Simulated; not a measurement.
Compare A (`C[SiH](F)[SiH2]O`) with its isomer B (`O[SiH](F)C[SiH3]`).

Gas-phase electronic energies from the program, PBE0-D4/def2-TZVP geometries. CCSD(T)/CBS is the MP2 limit (def2-TZVPP, def2-QZVPP) plus CCSD(T) − MP2 in def2-TZVPP, frozen cores. DFT in def2-TZVPP. Each species was taken in one conformer, which may not be the lowest.

Which isomer does CCSD(T)/CBS put lower? Give the gap. (An estimate is asked.)

The program gave: B, by 12.1 kcal/mol.

Give E(B) − E(A) in kcal/mol with PBE0-D4, CCSD/def2-TZVPP, B2PLYP, PBE-D4, CCSD(T)/def2-TZVPP, HF/def2-TZVPP, ωB97M-V. (Estimate.)

The calculation gave: PBE0-D4 -9.7, CCSD/def2-TZVPP -12.6, B2PLYP -11.5, PBE-D4 -8.2, CCSD(T)/def2-TZVPP -12.6, HF/def2-TZVPP -12.7, ωB97M-V -12.9. None reverses the order clearly.

Largest T1 diagnostic: 0.012.

From PBE to PBE0 (25 % exact exchange), in def2-TZVPP and without D4, E(B) − E(A) moves by −1.5 kcal/mol.

Wall-clock times of runs on species here (12 atoms): PBE-D4/def2-TZVPP single point (2 runs), 4.1 to 7 s each; PBE0-D4/def2-TZVP vibrational analysis, 11 min. They ran on 4 threads of Arm Neoverse V1 (where recorded). Some hosts were shared with other jobs. The program was a development build.
